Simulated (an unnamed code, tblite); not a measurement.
Forces on Pd(C2H4)2(CO)2 (C₆H₈O₂Pd) at its PBE-D4/def2-SVP geometry. Charge 0, multiplicity 1.

In the def2 sets Pd takes a core potential; there is no spin–orbit coupling. The xTB rows come from tblite. No other spin state of charge 0 was run. Another isomer (singlet) lies 0.42 eV lower at PBE0-D4/def2-TZVP; other spin states weren't run for this one.

GFN1-xTB (tblite), largest force 2.14 eV/Å:

```xyz
17
positions Å, forces eV/Å
C     1.348   -0.572    1.291   -0.106    0.659    0.212
C     0.956    0.711    1.655    0.279   -0.619   -0.188
C     0.344    0.967   -1.725   -0.036   -0.657   -0.281
C     0.180   -0.336   -2.079    0.132    0.691    0.143
C    -2.129    1.093    0.613   -1.367    1.545    0.322
C    -1.369   -2.025    0.301   -0.529   -2.041   -0.093
O    -3.019    1.801    0.829    1.554   -1.422   -0.360
O    -1.834   -3.084    0.358    0.726    1.994   -0.007
Pd   -0.709   -0.202    0.368   -0.634   -0.170    0.333
H     1.227   -1.418    1.985    0.116    0.455   -0.323
H     2.043   -0.736    0.452   -0.310    0.104    0.519
H     1.332    1.597    1.120   -0.122   -0.478    0.338
H     0.498    0.903    2.637    0.295   -0.096   -0.468
H    -0.423    1.725   -1.945    0.455   -0.397    0.082
H     1.296    1.333   -1.309   -0.535   -0.172   -0.311
H     0.989   -1.073   -1.958   -0.442    0.422   -0.142
H    -0.730   -0.682   -2.592    0.525    0.181    0.224
```

GFN2-xTB (tblite), largest force 2.25 eV/Å:

```
C -0.278 0.514 0.013
C 0.091 -0.512 -0.341
C -0.140 -0.578 0.057
C 0.025 0.507 0.409
C -1.168 1.866 0.266
C -0.213 -2.225 -0.250
O 1.081 -1.207 -0.250
O 0.406 1.566 0.069
Pd -0.029 0.006 0.106
H 0.115 0.394 -0.155
H -0.177 0.149 0.459
H -0.001 -0.402 0.309
H 0.241 -0.133 -0.288
H 0.372 -0.372 -0.018
H -0.420 -0.197 -0.363
H -0.318 0.403 -0.167
H 0.413 0.221 0.146
```

PBE-D4/def2-TZVP (unnamed code), largest force 0.53 eV/Å:

```
C 0.083 0.006 0.057
C 0.081 0.015 0.059
C 0.001 -0.067 -0.048
C 0.013 0.072 0.013
C -0.364 0.316 0.113
C -0.176 -0.447 0.036
O 0.401 -0.325 -0.101
O 0.202 0.469 -0.027
Pd -0.048 0.000 -0.069
H 0.030 0.271 -0.217
H -0.215 0.057 0.257
H -0.118 -0.283 0.162
H 0.138 -0.066 -0.312
H 0.237 -0.244 0.074
H -0.298 -0.118 -0.124
H -0.254 0.235 -0.038
H 0.287 0.110 0.165
```

Wall time with 17 atoms in the input: PBE-D4/def2-TZVP single point in the unnamed code, 4.7 s on 4 threads, on Intel Xeon at 2.6 GHz. The hosts were shared, and the unnamed code was a development build.
